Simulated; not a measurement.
Reactions of C$_{4}$H$_{11}$GaSi (`C=[C]([GaH2])C[SiH2]C`).

Computed with an electronic-structure code on PBE0-D4/def2-TZVP structures; ΔE is electronic, products minus reactants. CCSD(T)/CBS is the MP2 limit (def2-TZVPP, def2-QZVPP) plus CCSD(T) − MP2 in def2-TZVPP, frozen cores. This one scheme is used for every species, atoms too. Functionals use def2-TZVPP. B3LYP here is the variant with VWN-RPA as its local correlation; programs differ in this. No spin–orbit coupling; open shells (•) take unrestricted orbitals. Spin–orbit coupling would lower the free atoms: a little for C, Si; clearly for Ga. Bonds to Ga are less sure, by a few kJ/mol each and by 10 to 20 or more in all where they break to atoms, as the def2 sets lack core-valence functions. Scalar relativity is left out up to krypton. One conformer a species, not always the lowest.

| reaction | B3LYP-D4 (kJ/mol) | PBE-D4 (kJ/mol) | ωB97M-V (kJ/mol) | CCSD(T)/CBS(def2) (kJ/mol) |
| --- | --- | --- | --- | --- |
| `C=[C]([GaH2])C[SiH2]C` + `SS` → `C[SiH2]CSS` + `C=[CH][GaH2]` | 9 | 9 | 8 | 8 |
| `C=[C]([GaH2])C[SiH2]C` + H₂ → `C=[CH][GaH2]` + `C[SiH2]C` | -50 | -44 | -54 | -51 |
| `C=[C]([GaH2])C[SiH2]C` + H₂O → `C=[C](O)[GaH2]` + `C[SiH2]C` | 24 | 20 | 24 | 36 |
| `C=[C]([GaH2])C[SiH2]C` → 4 C• + Ga• + 11 H• + Si• | 6102 | 6172 | 6115 | 6112 |
| `C=[C]([GaH2])C[SiH2]C` + H–F → `C[SiH2]CF` + `C=[CH][GaH2]` | 73 | 80 | 73 | 87 |

Largest T1 diagnostic: 0.013, for `C=[C](O)[GaH2]`.

Wall-clock times of runs on species here (2 to 11 atoms): CCSD(T)/def2-QZVPP single point (4 runs), 0.15 to 21 s each on 2 threads; PBE0-D4/def2-TZVP vibrational analysis (8 runs), 0.15 s to 3.1 min each on 2 to 4 threads. They ran on various AMD EPYC and Arm Neoverse processors (where recorded). Some hosts were shared with other jobs. The program was a development build.
